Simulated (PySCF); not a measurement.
The PySCF input:
```python
from pyscf import gto, scf, dft

mol = gto.Mole()
mol.atom = '''
    C     1.096806   -0.692040    0.742836
    C     1.465115   -0.165421   -0.396948
    C     0.257160    0.706690   -0.823937
    C    -0.865458   -0.272563   -1.118095
    C    -1.193253   -0.856204    0.026576
    C    -0.301880   -0.264599    1.107974
    C    -0.198129    1.181610    0.572021
    H     2.356814   -0.273139   -0.978067
    H     0.471835    1.456968   -1.579832
    H    -1.255890   -0.449343   -2.102072
    H    -1.912258   -1.631328    0.209142
    H    -0.615248   -0.412225    2.136059
    H     0.548604    1.781332    1.090668
    H    -1.156030    1.702899    0.561539
'''
mol.basis = '6-31g'
mol.charge = 0
mol.spin = 1
mol.verbose = 4
mol.build()

mf = dft.UKS(mol)
mf.xc = 'pbe0'
mf.disp = 'd3zero'
mf.kernel()
```

Problem. What <S^2> does PBE0-D3ZERO/6-31G in PySCF give?

Solution. 0.771

Problem. Predict the total energy from PBE0-D3ZERO/6-31G.

Solution. -270.401109 Ha

Problem. Predict the dipole moment from PBE0-D3ZERO/6-31G.

Solution. 1.01 D

Problem. Estimate the number of basis functions that PBE0-D3ZERO/6-31G returns for this input.

Solution. 77

Problem. What is the computed HOMO energy (PBE0-D3ZERO/6-31G)?

Solution. -6.24 eV

These values belong to the state on which the SCF converged, which isn't shown to be the lowest.
